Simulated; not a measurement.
`C[SiH](F)[SiH2]F` + `[SiH3]S` → `C[SiH](F)[SiH2]S` + `F[SiH3]`  (formal exchange of groups at the Si–Si bond)

Gas-phase electronic energies from the program, PBE0-D4/def2-TZVP geometries. CCSD(T)/CBS adds triple-zeta CCSD(T) − MP2 to the extrapolated MP2 energy (def2 sets, frozen cores). This one scheme is used for every species. Functionals use def2-TZVPP. B3LYP here is the variant with VWN-RPA as its local correlation; programs differ in this. One conformer a species, not always the lowest.

`C[SiH](F)[SiH2]F`:

```xyz
11

C     0.083    1.728    0.122
Si    0.707    0.017    0.491
F     0.670   -0.234    2.082
Si   -0.636   -1.647   -0.497
F    -0.667   -1.373   -2.083
H    -0.943    1.861    0.473
H     0.713    2.484    0.596
H     0.097    1.900   -0.958
H     2.124   -0.126    0.059
H    -0.108   -3.019   -0.282
H    -2.039   -1.590   -0.003
```

`[SiH3]S`:

Z-matrix (Å, degrees):
```
Si
S 1 2.137
H 1 1.485 2 111.6
H 1 1.485 2 111.6 3 -122.0
H 1 1.482 2 104.8 3 119.0
H 2 1.344 1 94.7 3 60.9
```

`C[SiH](F)[SiH2]S`:

Cartesian coordinates in Å:
```
C -0.329 -1.863 0.380
Si 0.899 -0.659 -0.321
F 2.180 -0.588 0.650
Si -0.010 1.497 -0.519
S -0.946 1.922 1.363
H -1.189 -1.950 -0.289
H -0.693 -1.533 1.356
H 0.120 -2.853 0.492
H 1.388 -1.115 -1.651
H 1.028 2.512 -0.846
H -1.018 1.508 -1.617
H -1.430 3.123 1.003
```

`F[SiH3]`:

Cartesian coordinates in Å:
```
F -0.109 0.232 1.538
Si 0.003 -0.006 -0.040
H -1.199 0.574 -0.685
H 0.074 -1.465 -0.287
H 1.231 0.666 -0.526
```

| level | ΔE (eV) |
| --- | --- |
| B3LYP-D4 | -0.10 |
| SCS-MP2/def2-TZVPP | -0.12 |
| HF/CBS(def2) | -0.06 |
| CCSD/CBS(def2) | -0.10 |

Task: What does CCSD(T)/CBS give? (An estimate is asked.)

Result: the program gave: -0.11 eV. The listed levels differ from it by 0.01, -0.01, 0.05, 0.01 eV.

Largest T1 diagnostic among the species: 0.012.

The D4 term adds −0.05 eV with B3LYP and −0.03 eV with PBE0; it sums over pairs of atoms, weighted by their polarisabilities, and B3LYP, whose exchange is more repulsive, gets the larger term. In def2-TZVPP, CCSD(T) changes the Hartree–Fock value by −0.05 eV (the triples alone add −0.01 eV) and MP2 changes it by −0.07 eV.

CCSD(T)/CBS has its own doubt, a few kJ/mol and more with outer-core shells, so smaller differences from it don't rank the levels.

Wall-clock times of runs on species here (5 to 12 atoms): PBE0-D4/def2-TZVPP single point (4 runs), 0.55 to 4.3 s each; B3LYP-D4/def2-TZVPP single point (4 runs), 0.85 to 7 s each; PBE0-D4/def2-TZVP relaxation (4 runs), 2.8 to 65 s each; PBE0-D4/def2-TZVP vibrational analysis (3 runs), 7.5 s to 2.2 min each; CCSD(T)/def2-TZVPP single point (4 runs), 1.4 s to 2.7 min each. They ran on 2 to 4 threads of Arm Neoverse V1 or Intel Xeon Platinum 8259CL (where recorded). Some hosts were shared with other jobs. The program was a development build.
